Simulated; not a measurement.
Calculated with an electronic-structure code (gas phase, PBE0-D4/def2-TZVP geometries, no zero-point term in ΔE). CCSD(T)/CBS is the MP2 limit (def2-TZVPP, def2-QZVPP) plus CCSD(T) − MP2 in def2-TZVPP, frozen cores. DFT in def2-TZVPP. B3LYP here is the variant with VWN-RPA as its local correlation; programs differ in this. For Br outer-core shells are correlated without core-valence functions, which leaves a few kJ/mol of doubt a bond. Scalar relativity is left out up to krypton. Each species was taken in one conformer, which may not be the lowest.

Reaction (ligand exchange at a B–C bond): `BC(=C)Br` + `B[SiH2]O` → `BO[SiH2]B` + `C=CBr`

```tsv
level	ΔE (kJ/mol)
LDA (SPW92)	-112.8
B3LYP-D4	-115.6
BLYP	-116.6
r2SCAN	-112.1
B3LYP	-117.6
CCSD/def2-SVP	-134.1
MP2/def2-TZVPP	-112.1
HF/CBS(def2)	-123.6
```

Question: What does CCSD(T)/CBS give? (Best estimate.)

Answer: The calculation gave: -112.1 kJ/mol. The listed levels differ from it by -0.7, -3.5, -4.5, 0.0, -5.5, -22.0, 0.0, -11.5 kJ/mol.

Largest T1 diagnostic among the species: 0.013.

From BLYP to BHLYP (50 % exact exchange), in def2-TZVPP and without D4, ΔE moves by −3.1 kJ/mol. Leaving LDA and LC-ωPBE aside and taking each functional with its dispersion term where it has one, the values, not all of them listed here, spread over 14.9 kJ/mol, from CAM-B3LYP-D4 to revPBE-D4. LDA lies −3.3 kJ/mol from PBE without D4.

CCSD(T)/CBS has its own doubt, a few kJ/mol and more with outer-core shells, so smaller differences from it don't rank the levels.

Wall times of runs on species here (6 to 10 atoms): revPBE-D4/def2-TZVPP single point (4 runs), 0.75 to 2.9 s each; LC-wPBE/def2-TZVPP single point (4 runs), 1 to 3.8 s each; MP2/def2-QZVPP single point (4 runs), 6 to 30 s each; PBE0-D4/def2-TZVP vibrational analysis (4 runs), 29 s to 2.5 min each. They ran on 2 to 4 threads of Arm Neoverse V1 or Arm Neoverse V2. The hosts were shared, so the times are rough. The program was a development build.
